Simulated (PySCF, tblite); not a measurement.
Isomers of C7H7N2 (doublet state). All values are computed: GFN2-xTB (tblite) harmonic vibrations without scaling, gas phase. Errors from tens to a few hundred cm⁻¹ against measured bands are possible. One conformer each. Open shells enter through the occupations alone, without spin polarisation, and single modes of such species can be off by tens of per cent.

Electronic energies: B3LYP/pcH-1 single points on the GFN2-xTB geometries (PySCF, gas phase).

```json
{"SMILES": "[H]/N=C\\c1cccc([NH])c1", "electronic energy, lowest = 0 (kcal/mol)": "0.0"}
{"SMILES": "[CH2]C#C[C@@H](C#N)/C=N/C", "electronic energy, lowest = 0 (kcal/mol)": "56.6"}
{"SMILES": "CC[C@@H](/[C]=C/C#N)C#N", "electronic energy, lowest = 0 (kcal/mol)": "41.4"}
{"SMILES": "C=Nc1ccccc1[NH]", "electronic energy, lowest = 0 (kcal/mol)": "8.3"}
{"SMILES": "[H]/N=[C]/C1(C#N)CC(=C)C1", "electronic energy, lowest = 0 (kcal/mol)": "53.3"}
{"SMILES": "[CH2]C[C@H](C#N)/C=C\\C#N", "electronic energy, lowest = 0 (kcal/mol)": "34.3"}
```

Problem. How do GFN2-xTB zero-point energies change the relative energies?

Solution. 
```tsv
SMILES	ZPE (kcal/mol)	of it from modes above 1550 cm⁻¹	electronic (kcal/mol)	with ZPE, lowest = 0 (kcal/mol)	lowest mode (cm⁻¹)	rings
[H]/N=C\c1cccc([NH])c1	76.0	36.1	0.0	0.0	18	1
C=Nc1ccccc1[NH]	75.7	35.6	8.3	8.0	108	1
[CH2]C[C@H](C#N)/C=C\C#N	73.5	39.6	34.3	31.8	42	0
CC[C@@H](/[C]=C/C#N)C#N	74.2	39.1	41.4	39.6	55	0
[H]/N=[C]/C1(C#N)CC(=C)C1	74.9	39.5	53.3	52.2	32	1
[CH2]C#C[C@@H](C#N)/C=N/C	72.2	39.0	56.6	52.8	25	0
```

The zero-point energies span 3.8 kcal/mol, from `[CH2]C#C[C@@H](C#N)/C=N/C` to `[H]/N=C\c1cccc([NH])c1`. The order is unchanged.

Problem. And how do the electronic energies of GFN2-xTB itself compare?

Solution. `[H]/N=C\c1cccc([NH])c1` 9.0; `C=Nc1ccccc1[NH]` 0.0; `[CH2]C[C@H](C#N)/C=C\C#N` 59.4; `CC[C@@H](/[C]=C/C#N)C#N` 61.4; `[H]/N=[C]/C1(C#N)CC(=C)C1` 54.8; `[CH2]C#C[C@@H](C#N)/C=N/C` 61.2 kcal/mol, lowest = 0. Against the energies above, taken from the same isomer `[H]/N=C\c1cccc([NH])c1`, the largest difference is 17.3 kcal/mol.

Problem. What do entropy and thermal enthalpy add at 298.15 K and 1 bar (rigid rotor, harmonic oscillator, one conformer each)?

Solution. 
```tsv
SMILES	point group	symmetry number	S (cal/(mol K))	H − H(0) (kcal/mol)	ZPE + H − H(0) − TS (kcal/mol)
C=Nc1ccccc1[NH]	C1	1	87.4	5.51	55.1
[CH2]C[C@H](C#N)/C=C\C#N	C1	1	99.9	6.92	50.6
CC[C@@H](/[C]=C/C#N)C#N	C1	1	102.6	7.07	50.7
[H]/N=[C]/C1(C#N)CC(=C)C1	C1	1	96.9	6.35	52.4
```

S holds R ln(2S + 1) for the spin.

Not tabulated: `[H]/N=C\c1cccc([NH])c1` (lowest mode only 18 cm⁻¹); `[CH2]C#C[C@@H](C#N)/C=N/C` (lowest mode only 25 cm⁻¹).

Wall time of the runs with 16 atoms in the input: PySCF (6 runs), 75 s to 1.7 min each. They ran on one thread of Arm Neoverse V1 or Arm Neoverse V2. The hosts were shared with other jobs.
